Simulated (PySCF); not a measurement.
A made-up structure of CH3NSi2, singlet:

```
7
angstrom
N -2.0810 0.9915 -0.0745
Si -0.6630 0.2956 -0.1188
C 0.7292 -0.1761 0.9030
Si 1.2113 -0.7250 -0.6857
H -2.7073 1.1416 -0.8489
H 1.0393 -0.1205 1.9401
H -2.4345 1.0904 0.8772
```

It is relaxed with PBE-D4/def2-SVP and then PBE0-D4/def2-TZVP (PySCF 2.14 with density fitting (its default auxiliary sets; JK sets also for MP2 and CCSD(T))). Atoms count as bonded within 1.22 times the sum of their covalent radii (H–H: 0.88 Å). The end point is not checked to be a true minimum.

(1) Does its bonding change? (A judgement: the text doesn't fix the answer.)

Results:

(1) Computed: No: no bond forms or breaks.

Where it ends: The first stage lowers the energy by 0.73 eV in 10 steps. It ends as CH₃NSi₂ ([NH2][Si]1[CH][Si]1):
```
7
angstrom
N -2.1177 0.9288 0.0281
Si -0.6122 0.2342 -0.2893
C 0.6461 -0.1547 0.8404
Si 1.3972 -0.6953 -0.7302
H -2.7922 1.1214 -0.6924
H 1.0030 -0.1684 1.8637
H -2.4269 1.1893 0.9505
```

Labels in which every atom is bracketed show which atoms are joined, not bond orders.

For scale, one of the runs: PBE0-D4/def2-TZVP relaxation, 154 basis functions, launched by `OMP_NUM_THREADS=2 python run.py`. Hardware: 2 CPU threads of a Oxide Virtual Turin-like, shared host. Wall time 82 s; peak host memory 1.4 GiB.
